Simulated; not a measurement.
Task: Valence configurations of Es+ (all share [Rn]). Method: Dirac Kohn-Sham, LDA (Slater exchange, Perdew-Wang correlation), spin-unpolarised, spherical densities, point nucleus; open shells are shared between the two j in proportion to 2j + 1; computed with a radial shooting solver on a logarithmic mesh with Libxc functionals. Order these by energy: 5f11 7s1; 5f8.5 6d2.5 7s1; 5f9 6d3; 5f8.5 6d1.5 7s2; 5f11 6d1; 5f7.5 6d3.5 7s1; 5f8 6d3 7s1; 5f10 6d1 7s1; 5f11 7p1; 5f10.5 7s1 7p0.5.

Result: From the lowest, in eV above it: 5f11 7s1 0.000; 5f11 6d1 3.168; 5f10.5 7s1 7p0.5 3.623; 5f11 7p1 4.442; 5f10 6d1 7s1 6.125; 5f9 6d3 17.645; 5f8.5 6d1.5 7s2 19.495; 5f8.5 6d2.5 7s1 21.215; 5f8 6d3 7s1 27.914; 5f7.5 6d3.5 7s1 35.479. NIST lists [Rn] 5f11 7s1 as the ground configuration; this level of theory agrees among the configurations tried. The energies are those of spherical spin-averaged densities, not of single terms.

Time and hardware: 10 timed runs behind this needed 0.25 to 0.34 s of wall time each (median 0.3 s), on one thread (processor not recorded).
